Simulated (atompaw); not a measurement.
**Pseudopotential generation for sulfur (S): PAW (atompaw), PBE, scalar-relativistic.**

atompaw 4.2.0.5 was run on this input:

```
S 16
GGA-PBE scalarrelativistic loggrid 1500 logderivrange -3 5 201
3 3 0 0 0 0
3 1 4
0 0 0
c
c
v
c
v
2
1.85 1.70 1.20 1.85
y
0.25
n
y
1
n
y
-0.15
y
2.55
n
custom polynom gramschmidtortho sinc
3 0.5 troulliermartins
1.20
1.85
1.85
1.85
1.65
1.65
PWSCFOUT
UPFDX 0.0125d0 UPFXMIN -7.d0 UPFZMESH 16.d0
END
```

Command:

```bash
atompaw < S.input > S.log
```

Resulting log (summary file):

```
[... start of the log left out ...]
   Valence                  :      -65.99045122913230

 PAW parameters:
       lmax =            2
         rc =    1.8522332342182020
        irc =         1029
   rc_shape =    1.7098838238495475
    rc_vloc =    1.2026744961957976
    rc_core =    1.8522332342182020
   Vloc: Norm-conserving Troullier-Martins with l= 3;e=   5.0000E-01
   Projector type: polynomial pseudization + Gram-Schmidt ortho.
   Sinc^2 compensation charge shape zeroed at   1.7099E+00

 Number of basis functions     6
 No.   n  nodes  l      Energy         Cp coeff         Occ
  1    3    2    0   -0.1268327E+01  0.1000000E+01  0.2000000E+01
  2  999    3    0    0.2500000E+00 -0.3004766E+00  0.0000000E+00
  3    3    1    1   -0.5151333E+00  0.1000000E+01  0.4000000E+01
  4  999    2    1    0.1000000E+01  0.7106388E-02  0.0000000E+00
  5  999    0    2   -0.1500000E+00  0.1000000E+01  0.0000000E+00
  6  999    1    2    0.2550000E+01  0.4526998E+00  0.0000000E+00

 Eigenvalues of overlap operator (in the basis of projectors):
    1       -8.09030473E-01
    2        8.57128831E-02
    3        1.18847086E-01
    4        4.10994336E-01
    5        8.43814056E+00
    6        7.54651871E+02

The overlap operator has at least one negative eigenvalue!
It might be not positive definite...
Program is stopping.
This probably means that your projectors are too similar
or that your PAW basis is incomplete.
Advice: try to change your input parameters (f.i. : reference energies).
```

The run stopped because the overlap operator built from these waves and projectors is not positive definite.

The run took about 0.65 s on one core of a shared server CPU.
